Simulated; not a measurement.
`C#[C][Zr]([F])([Cl])[Cl]` + HCl → `[F][Zr]([Cl])([Cl])[Cl]` + `C#C` at 600 K and 1 bar (ligand exchange at a Zr–C bond).

Calculated with an electronic-structure code (gas phase, PBE0-D4/def2-TZVP geometries, no zero-point term in ΔE). CCSD(T)/CBS adds triple-zeta CCSD(T) − MP2 to the extrapolated MP2 energy (def2 sets, frozen cores). This one scheme is used for every species. Elements past krypton have def2 core potentials. For Zr outer-core shells are correlated without core-valence functions, which leaves a few kJ/mol of doubt a bond.

```tsv
species	CCSD(T)/CBS energy (Eh)	H − E (kJ/mol)	S (J/(mol·K))
`C#[C][Zr]([F])([Cl])[Cl]`	-1143.22758	123.4	492.4
HCl	-460.38127	35.4	207.2
`[F][Zr]([Cl])([Cl])[Cl]`	-1526.43176	67.4	438.8
`C#C`	-77.22717	96.2	235.4
```

H − E and S are ideal-gas, rigid-rotor, harmonic terms from PBE0-D4/def2-TZVP. 1 Eh = 2625.50 kJ/mol, R = 8.31446 J/(mol·K).

Task: By hand: ΔE, ΔH, ΔS and ΔG.

Result: ΔE = (-1526.43176) + (-77.22717) − (-1143.22758) − (-460.38127) = -0.05008 Eh = -131.5 kJ/mol. Δ(H − E) = 67.4 + 96.2 − 123.4 − 35.4 = 4.8, so ΔH = -126.7 kJ/mol. ΔS = 438.8 + 235.4 − 492.4 − 207.2 = -25.4 J/(mol·K). ΔG = -126.7 − 600 × (-25.4)/1000 = -111.5 kJ/mol.

Task: By hand: the equilibrium constant, and the temperature at which ΔG would vanish if ΔH and ΔS stayed fixed.

Result: log₁₀ K = −ΔG/(RT ln 10) = 9.7. ΔG = 0 at ΔH/ΔS = 4988 K, far beyond where these terms or the molecules hold.

ΔH outweighs TΔS. A doubt of 5 kJ/mol in ΔE shifts log₁₀ K by 0.4 here. These are equilibria of isolated gas molecules and say nothing of rates. Largest T1 diagnostic: 0.016 (customary marks: 0.02 for closed shells, 0.045 for open ones).

Wall-clock times of runs on species here (2 to 7 atoms): PBE0-D4/def2-TZVP relaxation (4 runs), 0.65 to 38 s each; PBE0-D4/def2-TZVP vibrational analysis (4 runs), 1.5 s to 2.3 min each. They ran on 2 to 4 threads of Arm Neoverse V1 (where recorded). Some hosts were shared, so the times are rough. The program was a development build.
